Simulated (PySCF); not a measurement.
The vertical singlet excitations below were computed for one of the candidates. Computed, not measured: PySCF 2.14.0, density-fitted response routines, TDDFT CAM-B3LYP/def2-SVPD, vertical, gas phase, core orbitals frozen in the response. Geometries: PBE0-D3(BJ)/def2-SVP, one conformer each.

```tsv
state	E (eV)	f	main configurations (H = HOMO, L = LUMO)
S1	6.49	0.0009	H-1→L+2 (90%)
S2	6.99	0.0019	H→L (91%)
S3	7.32	0.149	H→L+2 (71%), H-1→L (17%)
S4	7.49	0.073	H-1→L (72%), H→L+2 (18%)
S5	7.74	0.0088	H→L+1 (75%), H→L+3 (15%)
S6	8.02	0.0064	H→L+3 (77%), H→L+1 (16%)
```

**Question.** Which candidate is it? All have the formula C5H9NO.
A. `CN1CCCC1=O`
B. `C1C(=NCC1)OC`
C. `CC(=O)N=C(C)C`

**Answer.** B. Its S1, at 6.49 eV, is the highest among the candidates; the nearest of the others has S1 at 5.85 eV. S1 is HOMO-1→LUMO+2 (90%). Löwdin shares by element: HOMO nitrogen 35%, carbon 25% or more, oxygen 21% (atoms not listed hold the other 19%); LUMO carbon 45% or more (atoms not listed hold the other 55%). At the same level the other candidates give, for their lowest levels:
- `CN1CCCC1=O`: 5.85 eV (f 0.001); 6.50 eV (f 0.026); 7.04 eV (f 0.142); 7.15 eV (f 0.111); 7.45 eV (f 0.009); T1 5.27 eV; HOMO -8.34, LUMO 1.12 eV
- `CC(=O)N=C(C)C`: 4.70 eV (f 0.005); 5.37 eV (f 0.001); 6.63 eV (f 0.077); 7.05 eV (f 0.013); 7.23 eV (f 0.149); HOMO -8.60, LUMO 0.36 eV
Triplets come from the Tamm–Dancoff approximation.

Time and hardware: 3 timed runs behind this (TDDFT CAM-B3LYP/def2-SVPD; inputs of 16 atoms) took 31 s to 4.9 min of wall time each, on one thread of Arm Neoverse V2 or Intel Xeon 6975P-C (where recorded). Some hosts were shared with other jobs, which can slow a run.
